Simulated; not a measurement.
A set of 12 reactions (ligand exchange), with CCSD(T)/CBS values in kJ/mol:

```tsv
reaction	ΔE
`OB(O)OC[SiH3]` + `CO[Si](O)(O)O` → `CO[Si](O)(O)O[SiH3]` + `COB(O)O`	-144.0
`C=[C]([AlH2])[SiH2]S` + `O[Si](O)(O)O` → `O[Si](O)(O)[O][AlH2]` + `C=C[SiH2]S`	-131.4
`C=C[SiH2]B(O)Cl` + HI → `C=C[SiH2]I` + `OBCl`	-118.9
`COC(N)[SiH3]` + `C1[SiH2][AsH]1` → `[SiH3][As]1C[SiH2]1` + `COCN`	-71.7
`C[SiH2]C` + `BN[SiH3]` → `BN([SiH3])[SiH2]C` + CH₄	-55.9
`OC(F)[SiH2][SiH3]` + `NC[SiH2]S` → `NC[SiH2]S[SiH3]` + `OC(F)[SiH3]`	-61.1
`[SiH3][O][Mg][Cl]` + `[NH2][Zn][OH]` → `[NH2][Zn][O][SiH3]` + `[OH][Mg][Cl]`	12.3
`C=C[SiH2]B(O)Cl` + `BN` → `BN[SiH2]C=C` + `OBCl`	-71.5
`B[C](=C)[AlH][F]` + CH₃OH → `C[O][AlH][F]` + `BC=C`	-135.0
`[SH][GaH][Cl]` + H–F → `[F][GaH][SH]` + HCl	34.9
`[SiH3]C[CH2][GeH3]` + `[NH2][SbH][OH]` → `[OH][SbH][NH][SiH3]` + `C[CH2][GeH3]`	-70.4
`N[Si]O` + CH₃SH → `CS[Si]O` + NH₃	-5.4
```

Isolated molecules relaxed with PBE0-D4/def2-TZVP; ΔE leaves out vibrations. CBS: MP2 limit from def2 TZ/QZ plus the TZ coupled-cluster correction, frozen cores. Small cases extrapolate CCSD(T) itself. Functionals use def2-TZVPP. B3LYP here is the variant with VWN-RPA as its local correlation; programs differ in this. Elements past krypton have def2 core potentials. For As, Ga, Ge, I, Mg, Sb outer-core shells are correlated without core-valence functions, which leaves a few kJ/mol of doubt a bond. Scalar relativity is left out up to krypton. Each species was taken in one conformer, which may not be the lowest. Close contacts that the SMILES don't draw, and that count in the energies: S···Al 2.57 Å in `C=[C]([AlH2])[SiH2]S`.

Q: Give the mean, mean absolute and largest difference (level minus CCSD(T)/CBS, kJ/mol) for: PBE-D4, r2SCAN-D4, PBE0-D4, B3LYP-D4, ωB97X-V, ωB97M-V, PBE, r2SCAN, HF/def2-TZVPP, MP2/def2-TZVPP, CCSD/def2-TZVPP, MP2/def2-QZVPP, SCS-MP2/def2-QZVPP, MP2/CBS(def2). (Estimate.)

A: the program gave:
```tsv
level	mean	mean absolute	largest
PBE-D4	7.7	10.6	24.6
r2SCAN-D4	1.3	4.1	9.3
PBE0-D4	4.9	6.7	18.0
B3LYP-D4	-0.4	3.0	-7.3
ωB97X-V	1.5	3.9	-9.7
ωB97M-V	0.9	2.9	-6.6
PBE	8.1	10.8	19.5
r2SCAN	1.4	4.2	-8.7
HF/def2-TZVPP	-8.8	13.4	-37.4
MP2/def2-TZVPP	-3.3	3.6	-8.2
CCSD/def2-TZVPP	-0.3	4.2	8.0
MP2/def2-QZVPP	-3.9	4.1	-11.1
SCS-MP2/def2-QZVPP	-4.5	5.1	-8.8
MP2/CBS(def2)	-3.9	4.8	-14.5
```

The largest T1 diagnostic in the set is 0.017, for `[NH2][Zn][OH]` (customary mark 0.02).

CCSD(T)/CBS is a level of theory with its own doubt, and the functionals carry their triple-zeta basis error, so these figures describe this set and don't rank the functionals.

Wall times of runs on species here (2 to 15 atoms): PBE-D4/def2-TZVPP single point (46 runs), 0.2 to 4.8 s each on 2 to 4 threads, plus one NVIDIA H100 GPU for 5 of the runs; wB97X-V/def2-TZVPP single point (46 runs), 0.4 to 18 s each on 2 to 4 threads, plus one NVIDIA H100 GPU for 5 of the runs; CCSD(T)/def2-QZVPP single point (17 runs), 0.75 s to 4.8 min each on 2 to 4 threads, plus one NVIDIA H100 GPU for 7 of the runs; PBE0-D4/def2-TZVP vibrational analysis (35 runs), 1.2 s to 6 min each on 2 to 4 threads, plus one NVIDIA H100 GPU for one of the runs. They ran on various AMD EPYC, Arm Neoverse and Intel Xeon processors (where recorded). Some hosts and some GPUs were shared, and the program was a development build.
